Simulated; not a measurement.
**A barrier at the coupled-cluster level**

Start structure (C2H8BN, singlet), relaxed at PBE0-D4/def2-TZVP:

B1  (0.147, -0.114, 0.037)
N2  (1.231, -0.955, 0.311)
C3  (-1.323, -0.642, 0.257)
H4  (-1.858, -0.007, 0.971)
C5  (0.410, 1.350, -0.487)
H6  (1.125, -1.897, 0.646)
H7  (2.189, -0.673, 0.189)
H8  (-1.380, -1.672, 0.621)
H9  (-1.896, -0.586, -0.675)
H10  (1.468, 1.603, -0.601)
H11  (-0.075, 1.506, -1.457)
H12  (-0.037, 2.088, 0.188)
(Å)

The step: C₂H₈BN ([CH3][B]([CH3])[NH2]) → C₂H₅B ([CH2][B][CH3]) + NH₃ (still joined by a long B–N bond); bonds formed: N2–H4; bonds broken: C3–H4; bonds weakened to dative contacts: B1–N2. Program: an electronic-structure code. Basis: def2-TZVPP and def2-QZVPP. Cores are frozen in the correlated methods. Extrapolation: Hartree–Fock as exp(−7.88 √X), correlation as X^−2.97. Energies below are by CCSD(T) at an estimated basis limit (MP2 extrapolated from triple and quadruple zeta, plus CCSD(T) − MP2 in triple zeta).

Question: What are the electronic barrier and the energy of the step, from the start structure to the end structure? (To be estimated.)

Answer: By the calculation: Barrier 326.6 kJ/mol; step energy 206.8 kJ/mol (uphill); reverse barrier, their difference, 119.9 kJ/mol. Barrier and step energy count from the start structure, the reverse barrier from the end structure.

The saddle point: One imaginary mode of 1651i cm⁻¹.
```json
{"pair": "N2–H4", "start (Å)": "3.30", "saddle (Å)": "1.30", "end (Å)": "1.02"}
{"pair": "B1–N2", "start (Å)": "1.40", "saddle (Å)": "1.57", "end (Å)": "1.62"}
{"pair": "C3–H4", "start (Å)": "1.10", "saddle (Å)": "1.55", "end (Å)": "2.52"}
```

Zero-point energy (harmonic, PBE0-D4): ZPE is 275.4 kJ/mol at the start and 261.4 kJ/mol at the saddle, so the barrier goes from 326.6 to 312.6 kJ/mol.

T1 diagnostic: at most 0.012.

Labels in which every atom is bracketed show which atoms are joined, not bond orders.

For scale, one of the runs: CCSD(T)/def2-TZVPP, 236 basis functions, launched by `dft run in.yaml --threads 4 --pin off --events-out ev --progress --plain --max-ram 9574MiB`. Time: 98 s of wall clock on 4 CPU threads of an Intel Xeon; the host was shared. Peak host memory: 4.5 GiB.
